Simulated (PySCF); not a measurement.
Input for PySCF:
```python
from pyscf import gto, scf, dft

mol = gto.M(
    atom='''
C     0.67175105   -0.09177650    0.01549365
C    -0.55011152    0.07515777   -0.01268809
H     1.73358218   -0.23684682    0.03998434
H    -1.11487650    1.01897035   -0.05483287
H    -1.34854289   -0.68241113   -0.00198485
''',
    basis='6-31g**',
    charge=1,
    verbose=4,
)

mf = dft.RKS(mol)
mf.xc = 'pbe0'
mf.kernel()
```

Q: Give the number of basis functions at the level PBE0/6-31G** run with PySCF.

A: 43

Q: What total energy does PBE0/6-31G** give?

A: -77.4792 Eh

Q: What HOMO energy does PBE0/6-31G** give?

A: -16.90 eV

Q: Predict the Mulliken (on the basis functions themselves) charges in atom order from PBE0/6-31G**.

A: C1 0.30, C2 -0.35, H3 0.34, H4 0.35, H5 0.35

Q: Predict the HOMO-LUMO gap from PBE0/6-31G**.

A: 5.91 eV

Q: What is the computed nuclear repulsion energy (PBE0/6-31G**)?

A: 29.2166 Eh
